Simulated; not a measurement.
Results of a calculation; reference values are marked as such.
Am2+, 93 electrons, occupied as [Rn] 5f7.

Level of theory: non-relativistic Kohn-Sham, exchange-only B88, spin-polarised, spherical densities, point nucleus; open shells are filled with parallel spins first (spin-orbit coupling, left out, can overturn this in heavy ions); relativity is left out, which matters for an element this heavy (a radial shooting solver on a logarithmic mesh with Libxc functionals).

Energy parts (eV):
total: -753635.78
kinetic: 753635.78
electron-nucleus: -1787266.58
Hartree: 292370.41
exchange: -12375.39

Orbitals (lengths in bohr, moments of r in powers of bohr; <r^-3> diverges for s and p1/2; r(90%) holds 90 % of the orbital's charge):
orbital,occ.,eigenvalue (eV),<r>,<r^-3>,<r^4>,r(90%)
1s down,1,-107398.8,0.01591,-,2.879e-07,0.0283
1s up,1,-107398.8,0.01591,-,2.879e-07,0.0283
2s up,1,-18753.84,0.06652,-,0.00004482,0.102
2s down,1,-18753.77,0.06652,-,0.00004482,0.102
2p up,3,-18165.46,0.05607,31110,0.00002772,0.0903
2p down,3,-18165.42,0.05607,31110,0.00002772,0.0903
3s up,1,-4779.968,0.1652,-,0.001427,0.240
3s down,1,-4778.878,0.1652,-,0.001427,0.240
3p up,3,-4489.970,0.1565,7091,0.001234,0.233
3p down,3,-4488.969,0.1565,7092,0.001234,0.233
3d up,5,-3947.853,0.1354,1295,0.0007820,0.208
3d down,5,-3947.122,0.1354,1295,0.0007818,0.208
4s up,1,-1229.786,0.3506,-,0.02700,0.498
4s down,1,-1229.363,0.3506,-,0.02697,0.498
4p up,3,-1094.421,0.3494,1858,0.02758,0.502
4p down,3,-1093.968,0.3494,1858,0.02754,0.502
4d up,5,-841.5664,0.3444,313.0,0.02819,0.507
4d down,5,-841.0196,0.3443,312.9,0.02812,0.507
4f up,7,-490.0479,0.3287,82.00,0.02753,0.505
4f down,7,-489.1843,0.3286,82.00,0.02741,0.505
5s up,1,-275.5316,0.7189,-,0.4646,1.01
5s down,1,-271.5136,0.7165,-,0.4589,1.01
5p up,3,-222.1875,0.7477,452.3,0.5586,1.06
5p down,3,-217.9572,0.7450,457.7,0.5516,1.06
5d up,5,-128.4830,0.8264,63.71,0.9005,1.20
5d down,5,-123.8430,0.8234,64.60,0.8933,1.20
6s up,1,-48.1655,1.616,-,12.28,2.30
6s down,1,-44.8417,1.653,-,13.59,2.36
6p up,3,-33.4598,1.820,69.35,20.72,2.63
6p down,3,-30.8342,1.878,62.52,23.84,2.72
5f up,7,-21.9979,1.186,8.608,5.940,1.88
5f down,0,-17.4309,1.237,8.297,8.100,2.01

The highest occupied level is 5f up at -21.998 eV. Summed over all electrons, <r^2> = 58.31 bohr^2, which gives a Langevin (diamagnetic) susceptibility term of -46.2 x 10^-6 cm^3/mol. Spin moment in Bohr magnetons: 7. The electron density at the nucleus is 6.196e+05 e/bohr^3. Virial ratio -V/T = 2.00000. The density falls to 0.001 e/bohr^3 at r = 3.72 bohr.

The calculation behind this took 0.47 s of wall time on one thread (processor not recorded).
